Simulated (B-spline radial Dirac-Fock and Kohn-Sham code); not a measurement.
**Cf⁶⁸⁺: scattering cross sections and density moments**

System: Cf⁶⁸⁺ in the configuration 1s2 2s2 2p6 3s2 3p6 3d10 4s2.

Input file task.json (cfg lists n, l and occupation; rrms is the nuclear radius in fm):

```json
{"items": [{
  "Z": 98,
  "q": 68,
  "cfg": [[1, 0, 2], [2, 0, 2], [2, 1, 6], [3, 0, 2], [3, 1, 6], [3, 2, 10], [4, 0, 2]],
  "A": 251,
  "rrms": 5.8435,
  "do": ["scatter"],
  "s": [0.0, 0.08, 0.1, 0.12, 0.14, 0.17, 0.21, 0.25, 0.31, 0.37, 0.45, 0.55, 0.66, 0.8, 0.97, 1.18, 1.43, 1.73, 2.1, 2.55, 3.09, 3.74, 4.54],
  "pz": [0, 0.1, 0.14, 0.21, 0.3, 0.43, 0.62, 0.89, 1.3, 1.8, 2.6, 3.8, 5.5, 7.9, 11.0, 16.0, 23.0, 34.0, 49.0, 70.0, 100.0],
  "hv_scatter": [5000, 10000, 20000, 30000, 50000, 100000, 200000, 500000]
}]}
```

Launch: `python xray_run.py task.json out`

Method: Dirac-Fock densities. Computed with an atomic code on a B-spline grid.

```
Sum of ⟨r⟩                          : 3.242 bohr
Sum of ⟨r²⟩                         : 0.5206 bohr²
Sum of ⟨1/r⟩                        : 716.91 per bohr
Langevin diamagnetic susceptibility : -0.412 × 10⁻⁶ cm³/mol
Lamb shielding (α²/3)Σ⟨1/r⟩         : 12730 ppm
```

Coherent scattering is the Thomson cross section weighted by f₀², without anomalous dispersion; incoherent scattering is Klein-Nishina weighted by S. The Lamb formula is the non-relativistic shielding expression. Electron correlation is left out. A dash stands where the photon energy is too low for the impulse approximation behind that column.

```
hν (keV)  coherent (b)  incoherent (b)  incoherent per electron (b)
       5         586.5               –                            –
      10         552.7               –                            –
      20         449.0               –                            –
      30         342.8           3.738                        0.125
      50         198.9           5.982                        0.199
     100         75.84           8.660                        0.289
     200         24.86           9.459                        0.315
     500         4.950           7.939                        0.265
```

Incoherent scattering overtakes coherent scattering between 200 and 500 keV.
